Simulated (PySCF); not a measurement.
## What settings do to a single point of Yb(NCS)3

The sound run of Yb(NCS)3 (singlet in the valence; each metal's 4f electrons, 13 of them, lie in its core potential, out of spins and levels) uses PySCF 2.14.0, RKS PBE0, Yb lcecp-1-SVP with ECP59, N def2-SVP, C def2-SVP, S def2-SVP; non-relativistic Hamiltonian with scalar-relativistic core potentials where named; density fitting; no spin-orbit coupling, grid (50, 194), threshold 1e-8 Eh and 55 cycles, at the relaxed geometry:

```xyz
10

Yb    0.0000    0.0000    0.0000
N     2.1337    0.0000    0.0000
C     3.3387    0.0000    0.0000
S     4.9146    0.0000    0.0000
N    -1.0669    1.8479    0.0000
C    -1.6693    2.8914    0.0000
S    -2.4573    4.2562    0.0000
N    -1.0669   -1.8478    0.0000
C    -1.6694   -2.8914    0.0000
S    -2.4573   -4.2562    0.0000
```

There Yb1 has a Mulliken charge of 1.33 e and the dipole about the centre of mass is 0.00 D. Each run below changes one thing and starts from free metal ions and neutral atoms unless it says otherwise; with 55 cycles, smearing, a level shift and second-order steps follow where DIIS fails, and their cycles count. Energy shifts count from the sound run. On f atoms grids over 110 angular points are at least (60, 302).

| change | outcome | cycles | energy shift (eV) | largest force component (eV/Å) | charge on Yb1 (e) | dipole about the centre of mass (D) |
| --- | --- | --- | --- | --- | --- | --- |
| grid (10, 14) | converged | 12 | -3.17 | 5.43 | 1.25 | 1.38 |
| threshold 1e-05 | converged | 8 | 0.0000 | 0.01 | 1.33 | 0.00 |

Q: How does the run with this change end: start from the bare core Hamiltonian, limit 80 cycles?

A: outcome converged, cycles 14, energy shift (eV) 0.0000, largest force component (eV/Å) 0.01, charge on Yb1 (e) 1.33, dipole about the centre of mass (D) 0.00.

Unsound on purpose, so not properties of the compound: grid (10, 14).

Forces carry noise of the integration grid, about 0.01 to 0.03 eV/Å.

An lcecp potential fixes the number of 4f electrons, so in runs with it no electron can move into or out of that shell.

Timing: 5 timed runs behind this (inputs of 10 atoms) took 6.3 to 42 s of wall time each (median 9 s), on 4 threads of Arm Neoverse V2. The hosts were shared with other jobs.
